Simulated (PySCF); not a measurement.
**Solvent effects on NMR parameters**

Bonds (- single, = double, # triple, : aromatic): B1-N2, N2-C3, C3:C4, C4:C5, C5:C6, C6:C7, C7:C8, C8-F9, C8:C3. B1 carries H10, H11, H12; N2 carries H13, H14; C4 carries H15; C5 carries H16; C6 carries H17; C7 carries H18. Formal charges: B1 -1, N2 +1.

GIAO PBE0/pcSseg-1 in PySCF on one PBE0-D3(BJ)/def2-SVP conformer, non-relativistic, equivalent nuclei averaged. Solvents enter as an IEF-PCM continuum (cyclohexane with ε = 2.0, methanol with ε = 32.6) around the gas-phase geometry. Shifts are referred to BF3·OEt2, TMS, CFCl3 computed in the same medium.

In cyclohexane, δ in ppm: B1 -19.1, C8 161.3, C6 134.7, C3 133.8, C5 130.9, C4 130.6, C7 121.4, F9 -137.6, H15 7.78, H17 7.51, H16 7.44, H18 7.41, H13/H14 4.72, H10/H11/H12 2.16. Dipole moment 5.88 D.

(1) How does each δ change in the more polar medium?

(2) Which nuclei move most (in ppm), and what does the model miss?

Results:

(1) 
```
      atoms                                     environment  Δδ, methanol
         B1                          boron bonded to N, 3 H          -1.0
         C8                aromatic carbon bearing fluorine          +0.7
         C6                                     aromatic CH          +1.2
         C3                aromatic carbon bearing nitrogen          +1.1
         C5                                     aromatic CH          +1.0
         C4                                     aromatic CH          +0.8
         C7                                     aromatic CH          +1.1
         F9                                   aryl fluorine          +1.5
        H15                      hydrogen on an aromatic CH         +0.07
        H17                      hydrogen on an aromatic CH         +0.16
        H16                      hydrogen on an aromatic CH         +0.14
        H18                      hydrogen on an aromatic CH         +0.16
    H13/H14  hydrogen on a donor nitrogen of a Lewis adduct         +0.34
H10/H11/H12                 hydrogen on a boron bonded to N         -0.27
```

Changes are relative to cyclohexane. The dipole moment becomes 6.51 D in methanol.

(2) F9 (aryl fluorine, +1.5 ppm) in methanol. A continuum only polarises the solute; specific hydrogen bonds, the anisotropy of aromatic solvents and changes of geometry or conformer are outside it.

Of two timed runs behind this (PBE0/pcSseg-1 NMR shielding; inputs of 18 atoms), the shorter took 74 s of wall time and the longer 82 s, on one thread (processor not recorded).
